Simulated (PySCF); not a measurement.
An unknown is described by computed data only.

Formula: C4H12Si.

- Polarisability: 78.6 au [CAM-B3LYP/def2-SVPD]
- Rotational structure: rotational constants A, B, C: 13.270, 1.500, 1.417 GHz [PBE0-D3(BJ)/def2-SVP]
- 1H NMR: chemical shifts (computed TMS as zero) by class: 3.91 (2 H), 1.10 (6 H), 0.66 (4 H) ppm [GIAO KT2/pcSseg-1]
- 13C NMR: chemical shifts (computed TMS as zero) by class: 11.8 (2 C), 7.4 (2 C) ppm [GIAO KT2/pcSseg-1]
- XPS: Si2p3/2 106.1, C1s 290.0 (×2), C1s 290.6 (×2), Si1s 1845.8 eV [ΔSCF SCAN, pcX-2 on the ionised atom, pcseg-1 elsewhere, spin-free X2C, 2p3/2 from a spin–orbit splitting computed afterwards within the 2p shell]
- UV, first state: lowest singlet excitation: 7.72 eV (161 nm, f = 0.009) [TDDFT CAM-B3LYP/def2-SVPD]

The electronic properties come from PySCF, for the isolated species, density fitting. Levels stand in brackets. Isolated species at its PBE0-D3(BJ)/def2-SVP geometry (one conformer only). NMR classes are plain means over equivalent atoms (diastereotopic ones count apart unless rotation or inversion swaps them), as if these changed places fast.

Task: Give a SMILES that accounts for the data.

Result: 4 carbons fall into 2 classes; from least to most shielded: carbon bonded to C and 3 H (11.8 ppm, 2 C), carbon bonded to C, Si and 2 H (7.4 ppm, 2 C). Hydrogen classes from least to most shielded: 2 H on a silicon bonded to 2 C and 2 H (3.91 ppm), 6 H on 2 like atoms (carbon bonded to C and 3 H) (1.10 ppm), 4 H on 2 like atoms (carbon bonded to C, Si and 2 H) (0.66 ppm). The core levels belong to: Si2p3/2 106.1 eV, silicon bonded to 2 C and 2 H; C1s 290.0 eV, carbon bonded to C, Si and 2 H; C1s 290.6 eV, carbon bonded to C and 3 H; Si1s 1845.8 eV, silicon bonded to 2 C and 2 H. By its constants the optimised geometry is an asymmetric top. Structure: SiEt2H2 (`CC[SiH2]CC`). Computed isomers that give other values at the same levels: `CCC[SiH2]C` (rotational constant A: 7.955 GHz; this holds for the one conformer computed); `CC(C)(C)[SiH3]` (core binding energies: Si2p3/2 106.3, C1s 290.2, C1s 290.5 (×3), Si1s 1846.1 eV). The assignments are read from this structure; whether some other isomer fits the data as well wasn't checked.

Time and hardware: 6 timed runs behind this (inputs of 17 atoms) needed 22 to 57 s of wall time each (median 39 s), on one thread of Arm Neoverse V1 or Intel Xeon Platinum 8488C (where recorded). For example: KT2/pcSseg-1 NMR shielding, 22 s; PBE0-D3(BJ)/def2-SVP geometry optimisation (2 runs), 30 to 42 s each; TDDFT CAM-B3LYP/def2-SVPD, 57 s. The times give a sense of scale, and aren't a controlled comparison. Some hosts were shared, so the times are rough.
